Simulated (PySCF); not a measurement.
H$_{4}$BFO, singlet, geometry from GFN2-xTB. Base run: HF/6-31G, polarisability (PySCF).

Input for PySCF:
```python
from pyscf import gto, scf
from pyscf.prop import polarizability

mol = gto.M(
    atom='''
B    -0.697773    0.194220    0.158520
H    -0.965587    0.446112    1.282708
H    -1.555931   -0.158565   -0.575021
F     0.163871    1.105959   -0.412056
O     0.351780   -1.149311    0.262305
H     1.086922   -0.777133    0.766927
H     0.634384   -1.240657   -0.657143
''',
    basis='6-31g',
    charge=0,
    spin=0,
    verbose=4,
)

mf = scf.RHF(mol)
mf.kernel()
alpha = mf.Polarizability().polarizability()[2, 2]
print('alpha_zz =', alpha)
```

The base run was repeated with changes; each row names its change, and settings that it needs were set with it.

```csv
change,alpha_zz (bohr³),basis functions
base,17.86,35
functional = camb3lyp,18.57,35
finite field (a.u.) = 2e-4; conv_tol = 1e-11,17.86,35
finite field (a.u.) = 0.001; conv_tol = 1e-11,17.86,35
finite field (a.u.) = 2e-4; conv_tol = 1e-6,17.78,35
basis = aug-cc-pVDZ,23.62,105
basis = cc-pVDZ,19.82,62
finite field (a.u.) = 0.005; conv_tol = 1e-11,17.86,35
functional = pbe,?,35
basis = 6-31+G*,21.11,62
basis = 6-31G*,?,?
basis = def2-SVPD,23.28,98
```

Problem. Fill in the missing entries.

Solution. 
- functional = pbe, alpha_zz (bohr³): 19.30
- basis = 6-31G*, alpha_zz (bohr³): 18.79
- basis = 6-31G*, basis functions: 50

Finite-field rows take the second difference of the energy in a field along z; a small field with loose convergence shows SCF noise divided by the square of the field, and a large one adds hyperpolarisability.
